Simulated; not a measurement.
Neutral curium inside a hard spherical wall (all orbitals vanish at R), configuration held at [Rn] 5f7 6d1 7s2 and not refilled when levels cross. Calculated with a radial shooting solver on a logarithmic mesh with Libxc functionals: scalar-relativistic Kohn-Sham, r2SCAN, spin-polarised, spherical densities, finite nucleus; open shells are filled with parallel spins first (spin-orbit coupling, left out, can overturn this in heavy ions); meta-GGA in the generalised Kohn-Sham scheme; Fermi nuclear charge, rms radius 5.8153 fm. Eigenvalues in eV for spin up, with the zero of energy where the potential of the charges vanishes at infinity; a dash marks a level that is unbound or too diffuse for the functional's potential to be trusted. A positive occupied level is held by the wall or, in an anion where self-interaction has pushed it up, behind a barrier. The pressure on the wall is -dE/dV.

| R (bohr) | E (hartree) | kinetic (hartree) | e(6p) | e(5f) | e(7s) | e(6d) | e(7p, empty) | e(7d, empty) | pressure (GPa) |
|---|---|---|---|---|---|---|---|---|---|
| free | -31203.2670 | 37341.270 | -28.045 | -8.698 | -4.932 | -2.519 | -1.100 | - | 0 |
| 20 | -31203.2670 | 37341.270 | -28.045 | -8.698 | -4.932 | -2.519 | -1.099 | 0.862 | < 0.0001 |
| 15 | -31203.2670 | 37341.270 | -28.044 | -8.697 | -4.931 | -2.517 | -1.088 | 1.415 | 0.000118 |
| 12 | -31203.2668 | 37341.273 | -28.021 | -8.673 | -4.914 | -2.497 | -1.020 | 2.258 | 0.00412 |
| 10 | -31203.2651 | 37341.290 | -27.913 | -8.564 | -4.833 | -2.403 | -0.802 | 3.498 | 0.0459 |
| 8 | -31203.2522 | 37341.385 | -27.440 | -8.081 | -4.444 | -1.982 | 0.050 | 6.331 | 0.539 |
| 7 | -31203.2268 | 37341.538 | -26.846 | -7.466 | -3.868 | -1.427 | 1.201 | 9.246 | 1.91 |
| 6 | -31203.1572 | 37341.893 | -25.789 | -6.353 | -2.584 | -0.351 | 3.616 | 14.429 | 7.18 |
| 4 | -31202.2626 | 37345.828 | -20.041 | 0.150 | 9.397 | 7.186 | 23.162 | 46.526 | 187 |
| 3 | -31198.9432 | 37359.835 | -7.965 | 13.491 | 42.416 | 24.988 | 68.661 | 107.46 | 1860 |
| 1.5 | -31096.6936 | 37705.824 | 223.75 | 164.82 | 574.82 | 323.96 | 677.20 | 784.47 | 314000 |

Timing: 11 timed runs behind this took 0.37 to 0.46 s of wall time each (median 0.43 s), on one thread of Arm Neoverse N1. The hosts were shared with other jobs, which can slow a run.
